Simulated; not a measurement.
Computed with frozen-core SC-NEVPT2@CASSCF(2e,2o)/aug-cc-pVTZ // PBE0-D3(BJ)/def2-TZVPD.

Input:
```yaml
crystal:
  periodic: [false, false, false]
  atoms:
    - { symbol: N, position_ang: [-0.694859, 0.190208, 0.103641] }
    - { symbol: Al, position_ang: [0.957671, -0.513673, -0.404245] }
    - { symbol: H, position_ang: [-1.199834, 0.72529, -0.590125] }
    - { symbol: H, position_ang: [-1.352226, -0.445047, 0.536015] }
    - { symbol: H, position_ang: [2.289249, 0.043223, 0.354715] }
basis:
  gaussian: { orbitals: aug-cc-pVTZ }
correlation:
  method: sc_nevpt2
  active_space: { window: { electrons: 2, orbitals: 2 } }
total_charge: -1
magnetization:
  spin_polarized: false
  initial_magnetization: 2
```

Output:

```
WARN dft: RAYON_NUM_THREADS=2 ignored (pool sized by the plan → 2); use --threads N
Functional definition: HF
948 factors; integrals over basis functions are off by at most 7.5e-4 eV
mean field evaluation 1: about -8109.7540 eV, gradient 1.6e1 eV
mean field evaluation 2: about -8109.7611 eV, gradient 1.6e1 eV
mean field evaluation 4: about -8111.6891 eV, gradient 2.5e0 eV
mean field evaluation 8: about -8111.7443 eV, gradient 1.5e-1 eV
mean field evaluation 16: about -8111.7535 eV, gradient 6.8e-2 eV
mean field evaluation 32: about -8112.3436 eV, gradient 8.7e-6 eV
mean field evaluation 64: about -8111.7884 eV, gradient 2.8e-1 eV
mean field evaluation 96: about -8112.1261 eV, gradient 1.9e0 eV
mean field evaluation 128: about -8111.7548 eV, gradient 2.3e-2 eV
mean field -8112.34355622 eV, -298.1231269472 hartree, gradient 8.7e-6 eV, S^2 2.000000; 13 other end points of the search recorded, 0 dependent functions left out
reference -8112.34355622 eV, -298.1231269472 hartree; 13, 11 occupied and 152, 154 virtual orbitals, 948 factors
state -8112.34355622 eV, -298.1231269472 hartree
state -8112.34355622 eV, -298.1231269472 hartree; corrected -8120.49117653 eV, -298.4225464708 hartree
Total energy: -8120.49117653 eV, -298.4225464708 hartree
```
